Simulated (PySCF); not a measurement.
H₆AlO₂Si₂ (SMILES [SiH3][O][Al][O][SiH3]), doublet, geometry from GFN2-xTB (such geometries of metal compounds can be far from the true shape) (the spin is typed, not shown lowest); PySCF with MP2/STO-3G.

Starting point, a job that works:

PySCF was given this input:
```python
from pyscf import gto, scf, mp

mol = gto.M(
    atom='''
Al   -0.02698009   -0.40702412    0.04274690
O    -1.39877031    0.07977984    0.89955735
Si   -2.72988943    0.55834387    1.73074908
H    -2.74818189   -0.22675223    2.96476467
H    -3.87857814    0.26998013    0.87225771
H    -2.57225849    1.98996200    1.98552104
O     1.38427311   -0.29244768   -0.87818295
Si    2.75557733   -0.17311954   -1.77079069
H     2.54611838   -0.99960202   -2.95937437
H     3.84060494   -0.67649878   -0.92880390
H     2.91938344    1.24242671   -2.10048748
''',
    basis='sto-3g',
    spin=1,
    verbose=4,
)

mf = scf.UHF(mol)
mf.kernel()

pt = mp.MP2(mf)
pt.kernel()
print('E(MP2) = %.10f' % pt.e_tot)
```

It converges to -961.58217 Eh.

Edit:
```diff
-H    -3.87857814    0.26998013    0.87225771
```

**Question.** Predict the outcome of the edited job.

**Answer.** The line of atom 5 (H) was lost. The program stops before any SCF cycle: `RuntimeError: Electron number 62 and spin 1 are not consistent`.

Edit:
```diff
     atom='''
-Al   -0.02698009   -0.40702412    0.04274690
-O    -1.39877031    0.07977984    0.89955735
-Si   -2.72988943    0.55834387    1.73074908
-H    -2.74818189   -0.22675223    2.96476467
-H    -3.87857814    0.26998013    0.87225771
-H    -2.57225849    1.98996200    1.98552104
-O     1.38427311   -0.29244768   -0.87818295
-Si    2.75557733   -0.17311954   -1.77079069
-H     2.54611838   -0.99960202   -2.95937437
-H     3.84060494   -0.67649878   -0.92880390
-H     2.91938344    1.24242671   -2.10048748
+Al   -0.05098498   -0.76916411    0.08077993
+O    -2.64329280    0.15076205    1.69991702
+Si   -5.15874337    1.05511700    3.27064175
+H    -5.19331111   -0.42849961    5.60259325
+H    -7.32945044    0.51018850    1.64832818
+H    -4.86086407    3.76048318    3.75209098
+O     2.61589706   -0.55264602   -1.65952526
+Si    5.20728647   -0.32714852   -3.34630943
+H     4.81146642   -1.88897405   -5.59240706
+H     7.25769149   -1.27839742   -1.75518499
+H     5.51683515    2.34784621   -3.96934607
 ''',
```

**Question.** What happens when this is run?

**Answer.** Coordinates in bohr were typed where the program reads ångström. The run doesn't converge: `SCF not converged.`.

Edit:
```diff
     basis='sto-3g',
-    spin=1,
+    spin=2,
 )
```

**Question.** What happens when this is run?

**Answer.** spin was given the multiplicity 2S+1, but PySCF reads 2S. The program stops before any SCF cycle: `RuntimeError: Electron number 63 and spin 2 are not consistent`.

Edit:
```diff
     spin=1,
+    unit='Bohr',
 )
```

**Question.** What happens when this is run?

**Answer.** unit='Bohr' was typed over coordinates in ångström. The run ends without an error, but with the wrong result: -948.88785 Eh against -961.58217 Eh for the correct input (12.69 Eh). Signs: nuclear repulsion 583.89 Eh in place of 308.98 Eh; <S^2> 0.81 in place of 0.76; MP2 correlation energy -0.1133 Eh in place of -0.1869 Eh.

Edit:
```diff
     spin=1,
+    max_memory=4,
 )
```

**Question.** What happens when this is run?

**Answer.** max_memory was typed in GB, but PySCF reads MB. The program accepts it and gives the same energy as the correct input, -961.58217 Eh, so here the slip does no harm.
